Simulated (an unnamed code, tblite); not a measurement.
Removing and adding an electron: CrCl tetrapyrazinoporphyrazine (C₂₄H₈ClCrN₁₆). Total charge 0; quartet. Geometry: r2SCAN-D4/def2-SVP. The unnamed code, gas phase; energy differences of separate SCF runs; the oxidised species was run as a quintet alone; the reduced species was run as a triplet alone.

```xyz
50

C    -1.1640    6.0867    1.7304
C    -1.4277    6.2639    0.3500
N    -1.3300    5.2807   -0.5449
C    -0.9664    4.1149   -0.0100
C    -0.7044    3.9386    1.3629
N    -0.7944    4.9205    2.2602
C    -0.3384    2.5372    1.5471
N    -0.0270    2.0096    2.7127
C     0.3148    0.7489    2.8785
N     0.4101   -0.2364    1.9164
C     0.7950   -1.4228    2.5081
N     0.9897   -2.5889    1.9282
C     0.8410   -2.7988    0.6369
N     0.4638   -1.8898   -0.3312
C     0.4214   -2.5167   -1.5604
N     0.1012   -1.9912   -2.7245
C    -0.2356   -0.7292   -2.8911
N    -0.3240    0.2578   -1.9300
C    -0.7152    1.4426   -2.5208
N    -0.9146    2.6075   -1.9404
C    -0.7578    2.8195   -0.6503
N    -0.3766    1.9115    0.3172
C    -0.8779    1.2117   -3.9532
N    -1.2335    2.0606   -4.9177
C    -1.2843    1.4965   -6.1245
C    -0.9833    0.1320   -6.3572
N    -0.6217   -0.7119   -5.3907
C    -0.5784   -0.1453   -4.1846
C     0.8072   -3.9132   -1.3793
N     0.9167   -4.8904   -2.2796
C     1.2931   -6.0548   -1.7509
C     1.5568   -6.2320   -0.3704
N     1.4525   -5.2503    0.5255
C     1.0695   -4.0894   -0.0064
C     0.9719   -1.1884    3.9383
N     1.3429   -2.0335    4.9004
C     1.3958   -1.4687    6.1068
C     1.0941   -0.1043    6.3395
N     0.7298    0.7389    5.3734
C     0.6718    0.1684    4.1698
H    -1.2609    6.9380    2.4152
H    -1.7268    7.2510   -0.0232
H    -1.5742    2.1395   -6.9645
H    -1.0426   -0.2708   -7.3757
H     1.3993   -6.9039   -2.4371
H     1.8650   -7.2168    0.0014
H     1.6917   -2.1100    6.9460
H     1.1589    0.2999    7.3571
Cr   -0.1956   -0.0486    0.0311
Cl   -2.2984   -0.5706    0.3655
```

The xTB rows come from tblite. B3LYP takes the VWN-RPA correlation. Single mean-field runs in def2-SVP are fitted with def2-universal-jkfit.

```json
{"level": "GFN2-xTB", "−HOMO (eV)": "–", "vertical IE (eV)": "11.73", "−LUMO (eV)": "–", "vertical EA (eV)": "8.63", "HOMO–LUMO gap (eV)": "–", "IE − EA (eV)": "3.10"}
{"level": "r2SCAN-D4/def2-SVP", "−HOMO (eV)": "5.98", "vertical IE (eV)": "7.44", "−LUMO (eV)": "4.48", "vertical EA (eV)": "–", "HOMO–LUMO gap (eV)": "1.51", "IE − EA (eV)": "–"}
{"level": "PBE0-D4/def2-SVP", "−HOMO (eV)": "6.36", "vertical IE (eV)": "7.39", "−LUMO (eV)": "3.95", "vertical EA (eV)": "–", "HOMO–LUMO gap (eV)": "2.41", "IE − EA (eV)": "–"}
```

Task: Estimate the rows for GFN1-xTB, r2SCANh-D4/def2-SVP, B3LYP-D4/def2-SVP.

Result: 
| level | −HOMO (eV) | vertical IE (eV) | −LUMO (eV) | vertical EA (eV) | HOMO–LUMO gap (eV) | IE − EA (eV) |
| --- | --- | --- | --- | --- | --- | --- |
| GFN1-xTB | – | 12.81 | – | 9.23 | – | 3.58 |
| r2SCANh-D4/def2-SVP | 6.17 | 7.41 | 4.28 | – | 1.89 | – |
| B3LYP-D4/def2-SVP | 6.17 | 7.36 | 3.97 | – | 2.19 | – |

Run but left out: HF/def2-SVP (quartet: ⟨S²⟩ 7.64, where a pure state has 3.75); PBE-D4/def2-SVP (charge +1 quintet: an occupied level 0.04 eV above an empty one); PBE-D4/def2-SVP, r2SCAN-D4/def2-SVP, r2SCANh-D4/def2-SVP, B3LYP-D4/def2-SVP, PBE0-D4/def2-SVP (charge -1 triplet: ⟨S²⟩ 2.64 to 2.95, where a pure state has 2.00).   HOMO and LUMO are the levels of the spin that leaves or enters (xTB has no such levels and no spin-polarisation term). Other spin states of the ions may lie lower, which would lower the ionisation energy or raise the affinity. Raw xTB energy differences between charge states are shifted by several eV; the methods need an empirical correction for them.

Wall-clock times with 50 atoms in the input: B3LYP-D4/def2-SVP single point in the unnamed code (2 runs), 13 to 14 s each on one NVIDIA H100 GPU, with 2 threads; PBE0-D4/def2-SVP single point in the unnamed code (2 runs), 11 to 16 s each on one NVIDIA H100 GPU, with 2 threads; r2SCAN-D4/def2-SVP single point in the unnamed code (2 runs), 15 to 16 s each on one NVIDIA H100 GPU, with 2 threads; r2SCANh-D4/def2-SVP single point in the unnamed code (2 runs), 14 to 17 s each on one NVIDIA H100 GPU, with 2 threads. They ran on 2 threads of AMD EPYC 7R13, plus one NVIDIA H100 GPU. The times give a sense of scale, and aren't a controlled comparison. The hosts and some GPUs were shared, and the unnamed code was a development build.
